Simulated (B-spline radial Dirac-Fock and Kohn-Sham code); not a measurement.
Elastic scattering of 13.7 keV electrons by the Rg atom

Method: relativistic (Dirac) partial waves in the static field of the Dirac-Fock atom with Furness-McCarthy exchange, without polarisation or absorption potentials. Computed with a radial B-spline solver.

Input file task.json (cfg lists n, l and occupation; rrms is the nuclear radius in fm):

```json
{"items": [{
  "Z": 111,
  "q": 0,
  "cfg": [[1, 0, 2], [2, 0, 2], [2, 1, 6], [3, 0, 2], [3, 1, 6], [3, 2, 10], [4, 0, 2], [4, 1, 6], [4, 2, 10], [4, 3, 14], [5, 0, 2], [5, 1, 6], [5, 2, 10], [5, 3, 14], [6, 0, 2], [6, 1, 6], [6, 2, 10], [7, 0, 1]],
  "A": 282,
  "rrms": 6.0522,
  "do": "elastic",
  "energies": [[13700.0, 0]],
  "theta": [0, 0.5, 1, 2, 4, 8, 12, 16, 24, 32, 45, 60, 75, 90, 105, 120, 135, 150, 165, 180]
}]}
```

Run with: `python xray2_run.py task.json out`

```
θ (°)  dσ/dΩ (Å²/sr)  Sherman function
    0           97.2             0.000
  0.5           91.8             0.000
    1           78.0             0.000
    2           45.2             0.000
    4           12.0             0.000
    8           1.69            -0.001
   12          0.516            -0.004
   16          0.230            -0.004
   24         0.0705             0.018
   32         0.0299             0.045
   45         0.0115            -0.045
   60        0.00610            -0.159
   75        0.00393             0.055
   90        0.00225             0.403
  105        0.00111             0.439
  120        0.00102            -0.396
  135        0.00199            -0.529
  150        0.00352            -0.324
  165        0.00486            -0.146
  180        0.00539             0.000
```

The total elastic cross section is 0.932 Å², the first transport cross section 0.0441 Å² and the second, weighted with (3/2) sin²θ, 0.0679 Å². The mean deflection is ⟨1 − cos θ⟩ = 0.0473, and 1.3 % of the collisions scatter beyond 90°.

On this grid of angles the cross section has a minimum near 120°.
